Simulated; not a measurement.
The numbers below are computed, except where a source is named.
Species: Zr3+. Configuration: [Kr] 4d1.

Level of theory: Dirac Kohn-Sham, exchange-only PBE, spin-unpolarised, spherical densities, finite nucleus; open shells fill j = l - 1/2 first; Fermi nuclear charge, rms radius 4.2694 fm (a radial shooting solver on a logarithmic mesh with Libxc functionals).

Energy parts (hartree):
total: -3595.46084
kinetic: 3717.41786
electron-nucleus: -8643.28887
Hartree: 1441.85766
exchange: -111.44749

Orbitals (lengths in bohr, moments of r in powers of bohr; r(90%) holds 90 % of the orbital's charge):
| orbital | occ. | eigenvalue (hartree) | <r^4> | r(90%) |
|---|---|---|---|---|
| 1s1/2 | 2 | -655.7734 | 8.871e-06 | 0.0664 |
| 2s1/2 | 2 | -91.68644 | 0.001672 | 0.251 |
| 2p1/2 | 2 | -84.01685 | 0.001121 | 0.227 |
| 2p3/2 | 4 | -80.86093 | 0.001242 | 0.233 |
| 3s1/2 | 2 | -15.82711 | 0.09061 | 0.679 |
| 3p1/2 | 2 | -12.97282 | 0.09616 | 0.690 |
| 3p3/2 | 4 | -12.47026 | 0.1050 | 0.705 |
| 3d3/2 | 4 | -7.43779 | 0.1195 | 0.725 |
| 3d5/2 | 6 | -7.34595 | 0.1231 | 0.730 |
| 4s1/2 | 2 | -2.94739 | 4.056 | 1.75 |
| 4p1/2 | 2 | -2.17252 | 6.341 | 1.96 |
| 4p3/2 | 4 | -2.10480 | 6.901 | 2.00 |
| 4d3/2 | 1 | -1.00290 | 29.08 | 2.89 |
| 4d5/2 | 0 | -0.99626 | 29.80 | 2.91 |
| 5s1/2 | 0 | -0.88188 | 134.6 | 4.20 |
| 5p1/2 | 0 | -0.69862 | 230.5 | 4.81 |
| 5p3/2 | 0 | -0.68737 | 243.7 | 4.88 |

The highest occupied level is 4d3/2 at -27.290 eV. Summed over all electrons, <r^2> = 24.42 bohr^2, which gives a Langevin (diamagnetic) susceptibility term of -19.3 x 10^-6 cm^3/mol. The density falls to 0.001 e/bohr^3 at r = 3.28 bohr.

Run time: the run behind this took 0.13 s of wall time on one thread (processor not recorded).
